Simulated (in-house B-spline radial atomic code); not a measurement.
Configurations of Bk7+, with energies counted from [Rn] (5f5/2)4. Method: Dirac-Hartree-Fock, average of each configuration as written, Fermi nucleus of rms radius 5.81532 fm. Calculated with an all-electron radial atomic-structure program (B-spline basis). Energies include first-order Breit, QED and recoil terms.

Occupations are held fixed; configurations that lie above the ionisation limit could autoionise.

| configuration | E - E(ref) (eV) | highest orbital | its <r> (bohr) |
| --- | --- | --- | --- |
| [Rn] (5f5/2)3 7s1 | 40.418 | 7s1/2 | 2.409 |
| [Rn] (5f5/2)1 (5f7/2)2 10s1 | 95.346 | 10s1/2 | 8.208 |
| [Xe] 4f14 (5d3/2)4 (5d5/2)5 (5f5/2)3 (5f7/2)1 6s2 6p6 8s1 | 194.91 | 8s1/2 | 3.982 |
| [Xe] 4f14 (5d3/2)4 (5d5/2)5 (5f7/2)4 6s2 6p6 (10g7/2)1 | 235.93 | 10g7/2 | 16.26 |

Q: Order these further configurations by energy, lowest first.
A. [Rn] (5f5/2)1 (5f7/2)3
B. [Rn] (5f5/2)2 (5f7/2)1 (7g7/2)1
C. [Rn] (5f5/2)3 (5f7/2)1
D. [Rn] (5f5/2)1 (5f7/2)2 (7p3/2)1
E. [Xe] 4f14 (5d3/2)4 (5d5/2)5 (5f7/2)4 6s2 6p6 10s1

A: C (3.0106 eV), A (6.9501 eV), D (58.492 eV), B (94.191 eV), E (225.14 eV).

Time and hardware: 10 timed runs behind this took 1.4 to 2 s of wall time each (median 1.6 s), on one thread (processor not recorded).
